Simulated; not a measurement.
The numbers below are computed, except where a source is named.
Ds, configuration [Rn] 5f14 6d9 7s1 (a chosen configuration; the ground configuration is not known).

Code: a radial shooting solver on a logarithmic mesh with Libxc functionals. Model: Dirac Kohn-Sham, revPBE, spin-unpolarised, spherical densities, finite nucleus; open shells are shared between the two j in proportion to 2j + 1; Fermi nuclear charge, rms radius 6.05 fm (estimated from 0.836 A^(1/3) + 0.57 fm).

Energy parts (eV):
part                       energy
total                 -1226220.68
kinetic                1715144.98
electron-nucleus      -3363478.66
Hartree                 440575.52
exchange-correlation    -18462.52

Orbitals (lengths in bohr, moments of r in powers of bohr; <r^-3> diverges for s and p1/2; r(90%) holds 90 % of the orbital's charge):
orbital,occ.,eigenvalue (eV),<r>,r(90%),<r^4>,<r^-3>
1s1/2,2,-182194.7,0.01017,0.0193,7.020e-08,-
2s1/2,2,-36679.93,0.04172,0.0673,8.526e-06,-
2p1/2,2,-35720.64,0.03253,0.0569,4.481e-06,-
2p3/2,4,-25936.64,0.04556,0.0743,0.00001274,69080
3s1/2,2,-9768.210,0.1103,0.164,0.0003064,-
3p1/2,2,-9297.640,0.1021,0.156,0.0002478,-
3p3/2,4,-6942.712,0.1253,0.188,0.0005259,18610
3d3/2,4,-6200.978,0.1069,0.167,0.0003176,3368
3d5/2,6,-5789.141,0.1133,0.175,0.0003852,2277
4s1/2,2,-2753.038,0.2368,0.340,0.005781,-
4p1/2,2,-2523.547,0.2324,0.338,0.005584,-
4p3/2,4,-1857.913,0.2750,0.396,0.01068,5407
4d3/2,4,-1499.329,0.2666,0.394,0.01020,953.7
4d5/2,6,-1389.677,0.2781,0.409,0.01194,622.0
4f5/2,6,-918.5194,0.2577,0.393,0.009955,168.1
4f7/2,8,-886.5191,0.2630,0.400,0.01072,152.8
5s1/2,2,-694.0786,0.4707,0.663,0.08551,-
5p1/2,2,-592.6327,0.4792,0.680,0.09402,-
5p3/2,4,-405.4101,0.5640,0.799,0.1798,1512
5d3/2,4,-257.2884,0.5996,0.865,0.2442,238.9
5d5/2,6,-230.4889,0.6257,0.903,0.2896,152.4
5f5/2,6,-57.8474,0.7448,1.13,0.7236,29.21
5f7/2,8,-52.4923,0.7635,1.16,0.8064,25.99
6s1/2,2,-116.9426,0.9784,1.38,1.608,-
6p1/2,2,-81.7036,1.052,1.50,2.229,-
6p3/2,4,-45.2497,1.299,1.87,5.336,271.0
6d3/2,3.6,-7.2326,1.837,2.83,30.13,23.00
6d5/2,5.4,-4.8246,2.029,3.18,49.65,12.91
7s1/2,1,-7.9467,2.653,3.92,104.5,-
7p1/2,0,-2.2378,3.714,5.85,514.6,-

The highest occupied level is 6d5/2 at -4.825 eV. Summed over all electrons, <r^2> = 80.13 bohr^2, which gives a Langevin (diamagnetic) susceptibility term of -63.5 x 10^-6 cm^3/mol. The density falls to 0.001 e/bohr^3 at r = 4.45 bohr. The electron density at the nucleus is 2.919e+07 e/bohr^3.

Cost: the run behind this took 0.3 s of wall time on one thread (processor not recorded).
